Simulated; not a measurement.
The hassium ion Hs+ inside a hard spherical wall (all orbitals vanish at R), configuration held at [Rn] 5f14 6d5 7s2 and not refilled when levels cross. Method: scalar-relativistic Kohn-Sham, r2SCAN, spin-polarised, spherical densities, finite nucleus; open shells are filled with parallel spins first (spin-orbit coupling, left out, can overturn this in heavy ions); meta-GGA in the generalised Kohn-Sham scheme; Fermi nuclear charge, rms radius 5.97 fm (estimated from 0.836 A^(1/3) + 0.57 fm); computed with a radial shooting solver on a logarithmic mesh with Libxc functionals. Eigenvalues in eV for spin up, with the zero of energy where the potential of the charges vanishes at infinity; a dash marks a level that is unbound or too diffuse for the functional's potential to be trusted. A positive occupied level is held by the wall or, in an anion where self-interaction has pushed it up, behind a barrier. The pressure on the wall is -dE/dV.

R (bohr)	E (hartree)	kinetic (hartree)	e(6p)	e(5f)	e(7s)	e(6d)	e(7p, empty)	e(7d, empty)	pressure (GPa)
free	-42530.3435	54628.423	-59.358	-53.780	-17.041	-15.777	-7.177	-	0
20	-42530.3435	54628.423	-59.358	-53.780	-17.041	-15.777	-7.177	-	< 0.0001
5	-42530.2806	54628.967	-58.117	-52.455	-15.808	-14.652	-3.877	10.851	10.1
3	-42528.1573	54639.915	-46.304	-38.682	5.764	-0.934	33.090	71.814	1100
2.5	-42524.2642	54657.601	-34.621	-25.338	35.623	15.298	76.924	130.46	4930
2	-42510.6892	54714.551	-4.215	4.487	118.32	58.376	185.98	263.74	29100
1.5	-42449.9782	54942.872	105.94	85.646	389.24	205.89	511.64	631.70	260000

Timing: 7 timed runs behind this took 0.32 to 0.38 s of wall time each (median 0.35 s), on one thread (processor not recorded).
